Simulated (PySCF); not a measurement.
**19F chemical shifts**

Method: shielding tensors at PBE0/pcSseg-1 (GIAO), geometry: GFN2-xTB, in PySCF 2.14.0 with density-fitted response routines (non-relativistic Hamiltonian, a single conformation, rapidly exchanging positions averaged, no solvent model).

Shieldings were converted by a linear fit to measured shifts: 19F: δ = 146.13 − 0.903σ +14.6 on sp3 carbon (rms 6.0 ppm, 223 shifts, 7.0 ppm with the 5 outliers that the fit left out vs CFCl3, solution or neat liquid). Occasional misses reach two or three times the rms, and more in compound classes unlike the fitted ones.

Q: Give the 19F shifts of `C#C[C@@H](F)C#CC`, `C=C[C@](C)(F)Cl`, `C#C[C@@H]1C(=C)[C@@H]1F`.

A: 
| compound | environment | δ (ppm) |
| --- | --- | --- |
| C#C[C@@H](F)C#CC | fluorine on an sp3 carbon | -166.7 |
| C=C[C@](C)(F)Cl | fluorine on an sp3 carbon | -116.2 |
| C#C[C@@H]1C(=C)[C@@H]1F | fluorine on an sp3 carbon | -204.8 |

Q: Order these by 19F shift, lowest first.
A. CC(=O)O[SiH2]C/C=C(/F)[SiH3]
B. C#CC(=C)C(=C)F
C. O=CO[Si@@H]1C[C@@H](F)C[C@@H]1[SiH3]
D. C[C@@H](F)[C@@H]1CC[Si@H]1CC#N
E. CC/C(=C\[SiH2]CF)CC#N
F. C=C=C=CC(=C)F

A: E (-266.5 ppm, fluorine on an sp3 carbon), D (-184.0 ppm, fluorine on an sp3 carbon), C (-171.0 ppm, fluorine on an sp3 carbon), B (-115.0 ppm, vinylic fluorine), F (-102.9 ppm, vinylic fluorine), A (-94.1 ppm, vinylic fluorine).

Cost: 9 timed runs behind this (PBE0/pcSseg-1 NMR shielding; inputs of 12 to 22 atoms) took 14 s to 2.1 min of wall time each (median 28 s), on one thread of Arm Neoverse N1 or Arm Neoverse V1. The hosts were shared with other jobs.
